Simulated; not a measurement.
A structure relaxed at PBE-D4/def2-SVP, charge 0, singlet:

```tsv
atom	x (Å)	y (Å)	z (Å)
W1	0.572	0.315	-0.118
N2	2.030	1.112	-0.424
N3	0.270	-0.795	-1.735
C4	-0.918	-1.628	-1.827
C5	1.117	-0.904	-2.912
H6	-1.550	-1.350	-2.704
H7	-1.556	-1.532	-0.922
H8	-0.658	-2.709	-1.933
H9	2.005	-0.257	-2.804
H10	1.460	-1.956	-3.066
H11	0.566	-0.602	-3.835
N12	-0.752	1.774	0.118
C13	-2.139	1.449	0.407
C14	-0.525	3.207	0.037
H15	-2.472	1.885	1.380
H16	-2.298	0.351	0.471
H17	-2.828	1.834	-0.383
H18	0.539	3.413	-0.183
H19	-1.149	3.671	-0.765
H20	-0.795	3.715	0.994
N21	0.919	-0.737	1.528
C22	2.151	-0.809	2.296
C23	-0.136	-1.561	2.093
H24	1.993	-0.469	3.348
H25	2.927	-0.173	1.834
H26	2.535	-1.857	2.346
H27	-1.071	-1.498	1.495
H28	0.156	-2.638	2.131
H29	-0.392	-1.249	3.134
```

(1) Give its formula, name or SMILES and point group.

(2) Summarise the bond lengths by kind (pairs closer than 1.2 times the sum of covalent radii, bridged metal pairs left out).

Answers

(1) WN(NMe2)3 (C6H18N4W). Point group C3v (tolerance 0.1 Å).

(2) 6 × C–N 1.45 Å; 4 × N–W 1.69 to 1.98 Å; 18 × C–H 1.10 to 1.12 Å. The metal has 4 neighbours: N 1.69 Å, N 1.98 Å, N 1.98 Å, N 1.98 Å.

In the def2 sets W takes a core potential; there is no spin–orbit coupling. The restricted singlet is unstable towards broken spin symmetry in Hartree–Fock (as tested in another run); at PBE-D4/def2-SVP this wasn't settled.

Run time: the PBE-D4/def2-SVP relaxation behind this (29 atoms in its input) took 52 s on one NVIDIA H100 GPU, with 2 threads of AMD EPYC 7R13. The command was `dft run in.yaml --threads 2 --pin off --events-out ev --progress --plain --max-ram 20480MiB --backend cuda --devices 0, --max-vram 18GiB`. The host and GPU were shared with other jobs. The program was a development build.
